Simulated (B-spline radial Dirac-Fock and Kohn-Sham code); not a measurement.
# The M4-N67N67 Auger spectrum of Ra¹⁶⁺

System: the Ra¹⁶⁺ ion, 1s2 2s2 2p6 3s2 3p6 3d10 4s2 4p6 4d10 4f14 5s2 5p6 5d4.

Input file task.json (cfg lists n, l and occupation; rrms is the nuclear radius in fm):

```json
{"items": [{
  "Z": 88,
  "q": 16,
  "cfg": [[1, 0, 2], [2, 0, 2], [2, 1, 6], [3, 0, 2], [3, 1, 6], [3, 2, 10], [4, 0, 2], [4, 1, 6], [4, 2, 10], [4, 3, 14], [5, 0, 2], [5, 1, 6], [5, 2, 4]],
  "A": 226,
  "rrms": 5.7211,
  "do": ["binding", "quiet", "double"]
}]}
```

Command: `python xray_run.py task.json out`

The computed values come from a radial atomic solver: Dirac-Fock energy differences between relaxed states, corrected for Breit and QED terms. The two-hole levels come from diagonalising the Coulomb interaction among the jj configurations; intensities are independent-particle Coulomb rates. Kinetic energies are from the vacuum level. Correlation and solid-state effects are left out. Open outer shells are spectators and are not coupled to the holes.

```
kinetic energy (eV)  J  leading jj holes (weight)  leading LS term (weight)  intensity (%)
             2306.3  0                N6N6 (0.89)                ¹S0 (0.75)            0.8
             2317.6  2                N6N6 (0.88)                ¹D2 (0.49)            4.1
             2322.0  1                N6N7 (1.00)                ³P1 (1.00)            0.5
             2322.5  4                N6N6 (0.98)                ³H4 (0.63)           20.5
             2323.4  6                N6N7 (0.96)                ¹I6 (0.97)           50.8
             2325.1  2                N6N7 (0.80)                ³P2 (0.56)            1.3
             2325.5  0                N7N7 (0.89)                ³P0 (0.75)            0.0
             2329.5  3                N6N7 (1.00)                ³F3 (1.00)            2.6
             2330.0  4                N6N7 (0.98)                ³F4 (0.35)            7.4
             2331.6  5                N6N7 (1.00)                ³H5 (1.00)           11.1
             2333.1  2                N7N7 (0.91)                ¹D2 (0.50)            0.2
             2337.7  4                N7N7 (1.00)                ³F4 (0.60)            0.2
             2339.2  6                N7N7 (0.96)                ³H6 (0.97)            0.5
```

The strongest line, by its leading LS label ¹I6, lies at 2323.4 eV. The mean weight of the leading component is 0.94 in jj and 0.74 in LS coupling, so jj labels describe these levels better.
